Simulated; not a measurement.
All-electron atom: the lutetium ion Lu3+ in [Xe] 4f12 5f2 (not the ground configuration).

All-electron calculation, scalar-relativistic Kohn-Sham, AM05, spin-polarised, spherical densities, finite nucleus; open shells are filled with parallel spins first (spin-orbit coupling, left out, can overturn this in heavy ions); Fermi nuclear charge, rms radius 5.37 fm. Program: a radial shooting solver on a logarithmic mesh with Libxc functionals.

Energy parts (eV):
| part | energy |
|---|---|
| total | -395890.48 |
| kinetic | 432389.70 |
| electron-nucleus | -972003.17 |
| Hartree | 151598.94 |
| exchange-correlation | -7875.95 |

Orbitals (lengths in bohr, moments of r in powers of bohr; <r^-3> diverges for s and p1/2; r(max) is where P^2 peaks):
[
 {"orbital": "1s down", "occ.": "1", "eigenvalue (eV)": "-63230.24", "<r>": "0.01933", "<r^2>": "0.0005128", "<r^-3>": "-", "r(max)": "0.01214"},
 {"orbital": "1s up", "occ.": "1", "eigenvalue (eV)": "-63230.23", "<r>": "0.01933", "<r^2>": "0.0005128", "<r^-3>": "-", "r(max)": "0.01214"},
 {"orbital": "2s up", "occ.": "1", "eigenvalue (eV)": "-10813.18", "<r>": "0.08189", "<r^2>": "0.007930", "<r^-3>": "-", "r(max)": "0.06936"},
 {"orbital": "2s down", "occ.": "1", "eigenvalue (eV)": "-10813.13", "<r>": "0.08189", "<r^2>": "0.007930", "<r^-3>": "-", "r(max)": "0.06936"},
 {"orbital": "2p up", "occ.": "3", "eigenvalue (eV)": "-9524.174", "<r>": "0.07295", "<r^2>": "0.006499", "<r^-3>": "16840", "r(max)": "0.05662"},
 {"orbital": "2p down", "occ.": "3", "eigenvalue (eV)": "-9524.137", "<r>": "0.07295", "<r^2>": "0.006499", "<r^-3>": "16840", "r(max)": "0.05662"},
 {"orbital": "3s up", "occ.": "1", "eigenvalue (eV)": "-2496.610", "<r>": "0.2129", "<r^2>": "0.05179", "<r^-3>": "-", "r(max)": "0.1959"},
 {"orbital": "3s down", "occ.": "1", "eigenvalue (eV)": "-2495.489", "<r>": "0.2128", "<r^2>": "0.05176", "<r^-3>": "-", "r(max)": "0.1959"},
 {"orbital": "3p up", "occ.": "3", "eigenvalue (eV)": "-2109.691", "<r>": "0.2125", "<r^2>": "0.05234", "<r^-3>": "3691", "r(max)": "0.1933"},
 {"orbital": "3p down", "occ.": "3", "eigenvalue (eV)": "-2108.569", "<r>": "0.2124", "<r^2>": "0.05231", "<r^-3>": "3693", "r(max)": "0.1932"},
 {"orbital": "3d up", "occ.": "5", "eigenvalue (eV)": "-1643.926", "<r>": "0.1926", "<r^2>": "0.04350", "<r^-3>": "482.8", "r(max)": "0.1574"},
 {"orbital": "3d down", "occ.": "5", "eigenvalue (eV)": "-1643.060", "<r>": "0.1925", "<r^2>": "0.04346", "<r^-3>": "483.2", "r(max)": "0.1574"},
 {"orbital": "4s up", "occ.": "1", "eigenvalue (eV)": "-543.4093", "<r>": "0.4771", "<r^2>": "0.2570", "<r^-3>": "-", "r(max)": "0.4459"},
 {"orbital": "4s down", "occ.": "1", "eigenvalue (eV)": "-541.3332", "<r>": "0.4772", "<r^2>": "0.2571", "<r^-3>": "-", "r(max)": "0.4459"},
 {"orbital": "4p up", "occ.": "3", "eigenvalue (eV)": "-415.9433", "<r>": "0.5062", "<r^2>": "0.2915", "<r^-3>": "851.6", "r(max)": "0.4666"},
 {"orbital": "4p down", "occ.": "3", "eigenvalue (eV)": "-413.9199", "<r>": "0.5064", "<r^2>": "0.2917", "<r^-3>": "850.6", "r(max)": "0.4666"},
 {"orbital": "4d up", "occ.": "5", "eigenvalue (eV)": "-249.5120", "<r>": "0.5432", "<r^2>": "0.3420", "<r^-3>": "94.78", "r(max)": "0.4795"},
 {"orbital": "4d down", "occ.": "5", "eigenvalue (eV)": "-247.5404", "<r>": "0.5436", "<r^2>": "0.3426", "<r^-3>": "94.59", "r(max)": "0.4796"},
 {"orbital": "5s up", "occ.": "1", "eigenvalue (eV)": "-108.7892", "<r>": "1.120", "<r^2>": "1.405", "<r^-3>": "-", "r(max)": "1.019"},
 {"orbital": "5s down", "occ.": "1", "eigenvalue (eV)": "-107.8728", "<r>": "1.122", "<r^2>": "1.410", "<r^-3>": "-", "r(max)": "1.021"},
 {"orbital": "5p up", "occ.": "3", "eigenvalue (eV)": "-76.4416", "<r>": "1.284", "<r^2>": "1.856", "<r^-3>": "130.9", "r(max)": "1.146"},
 {"orbital": "5p down", "occ.": "3", "eigenvalue (eV)": "-75.6609", "<r>": "1.285", "<r^2>": "1.857", "<r^-3>": "130.0", "r(max)": "1.148"},
 {"orbital": "4f up", "occ.": "7", "eigenvalue (eV)": "-65.3866", "<r>": "0.6546", "<r^2>": "0.5367", "<r^-3>": "15.43", "r(max)": "0.4605"},
 {"orbital": "4f down", "occ.": "5", "eigenvalue (eV)": "-63.5323", "<r>": "0.6586", "<r^2>": "0.5445", "<r^-3>": "15.31", "r(max)": "0.4612"},
 {"orbital": "5d up", "occ.": "0", "eigenvalue (eV)": "-37.9999", "<r>": "1.732", "<r^2>": "3.440", "<r^-3>": "8.916", "r(max)": "1.462"},
 {"orbital": "5d down", "occ.": "0", "eigenvalue (eV)": "-37.1484", "<r>": "1.715", "<r^2>": "3.363", "<r^-3>": "9.066", "r(max)": "1.459"},
 {"orbital": "6s up", "occ.": "0", "eigenvalue (eV)": "-32.5224", "<r>": "2.609", "<r^2>": "7.572", "<r^-3>": "-", "r(max)": "2.410"},
 {"orbital": "6s down", "occ.": "0", "eigenvalue (eV)": "-30.9760", "<r>": "2.584", "<r^2>": "7.446", "<r^-3>": "-", "r(max)": "2.383"},
 {"orbital": "5f up", "occ.": "2", "eigenvalue (eV)": "-13.8975", "<r>": "3.612", "<r^2>": "14.75", "<r^-3>": "0.3729", "r(max)": "3.227"}
]

The highest occupied level is 5f up at -13.898 eV. The configuration is held as typed, so some empty levels lie below it. The spin density at the nucleus is -1.496 e/bohr^3 (1s 0.021, 2s -0.947, 3s -9.053, 4s 3.099, 5s 5.384). Summed over all electrons, <r^2> = 56.52 bohr^2, which gives a Langevin (diamagnetic) susceptibility term of -44.8 x 10^-6 cm^3/mol. The electron density at the nucleus is 1.174e+06 e/bohr^3 (large components only).

Time and hardware: the run behind this took 0.28 s of wall time on one thread (processor not recorded).
